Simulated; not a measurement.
Reading a saddle point

A first-order saddle point of CH$_{8}$ClNSi, closed shell, PBE0-D4/def2-TZVP, with one imaginary mode of 531i cm⁻¹:

```xyz
12
angstrom
Si -0.1975 -0.3121 -0.7312
C 0.7790 -0.5844 1.1271
H -1.1824 -1.3967 -0.8282
H 1.0487 -0.7595 -1.4207
N -0.3971 1.2408 -1.3378
H -0.3949 -0.1155 1.0847
Cl -2.0226 0.5081 1.0507
H 0.9904 -1.6304 0.9025
H 1.6249 0.0637 0.9060
H 0.5880 -0.5259 2.2056
H 0.2871 1.6566 -1.9463
H -1.1234 1.8554 -1.0124
```

Program: an electronic-structure code. Basis: def2-TZVPP and def2-QZVPP. Cores are frozen in the correlated methods. Extrapolation: Hartree–Fock as exp(−7.88 √X), correlation as X^−2.97.

Which contacts change along the imaginary mode, and what lies on either side? (A judgement: the text doesn't fix the answer.)

Computed: The step is CH₇NSi ([CH3][SiH2][NH2]) + HCl → SiNH₄Cl ([NH2][SiH2][Cl]) + CH₄, with the molecules in contact on both sides. Shortening one way: Si1–Cl7, C2–H6; lengthening the same way: Si1–C2, H6–Cl7.
```
   pair  one side (Å)  saddle (Å)  other side (Å)
Si1–Cl7          3.74        2.68            2.07
  C2–H6          3.40        1.26            1.09
 Si1–C2          1.86        2.12            3.97
 H6–Cl7          1.29        1.74            3.19
```

Which side is lower, and how far does the saddle lie above each? (Judge from chemistry; the value comes from the calculation.)

Computed: The side with Si1–Cl7, C2–H6 short is lower by 26.83 kcal/mol; the saddle lies 60.72 kcal/mol above it and 33.89 kcal/mol above the other (CCSD(T) at an estimated basis limit (MP2 extrapolated from triple and quadruple zeta, plus CCSD(T) − MP2 in triple zeta); electronic energies).

The T1 diagnostic stays at or below 0.011.

Labels in which every atom is bracketed show which atoms are joined, not bond orders.

For scale, one of the runs: CCSD(T)/def2-TZVPP, 258 basis functions, launched by `dft run in.yaml --threads 4 --pin off --events-out ev --progress --plain --max-ram 9574MiB`. The run took 77 s on 4 CPU threads of an Intel Xeon Platinum 8488C (shared host), with 5.7 GiB of host memory at its peak.
